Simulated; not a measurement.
Task: Isoelectronic series with 20 electrons, all held in the configuration [Ar] 4s2, which need not be the ground one along the series. Method: Dirac Kohn-Sham, BLYP, spin-unpolarised, spherical densities, point nucleus; computed with a radial shooting solver on a logarithmic mesh with Libxc functionals. Total energies (hartree) and mean radii <r> (bohr):

ion,E (hartree),4s1/2,3p3/2,3p1/2,3s1/2
Ca,-680.56861,3.997,1.276,1.268,1.156
Ni8+,-1493.60266,1.492,0.6817,0.6753,0.6741
Kr16+,-2643.48380,0.9695,0.4701,0.4633,0.4749
Ru24+,-4141.20720,0.7201,0.3591,0.3514,0.3651
Te32+,-6002.49856,0.5714,0.2902,0.2816,0.2950
Nd40+,-8248.5172,0.4716,0.2431,0.2334,0.2460
Os56+,-14016.8108,0.3447,0.1827,0.1703,0.1812
Po64+,-17627.8980,0.3011,0.1620,0.1482,0.1583
U72+,-21812.3544,0.2654,0.1452,0.1298,0.1392
Fm80+,-26675.1702,0.2353,0.1313,0.1141,0.1228
Hs88+,-32380.7578,0.2090,0.1196,0.1002,0.1083
Lv96+,-39214.7569,0.1855,0.1095,0.08749,0.09512

Estimate the row of Er48+.

Result: E (hartree) -10907.4105; 4s1/2 0.3996; 3p3/2 0.2088; 3p1/2 0.1978; 3s1/2 0.2096.

Run times: 13 timed runs behind this took 0.06 to 0.08 s of wall time each (median 0.07 s), on one thread (processor not recorded).
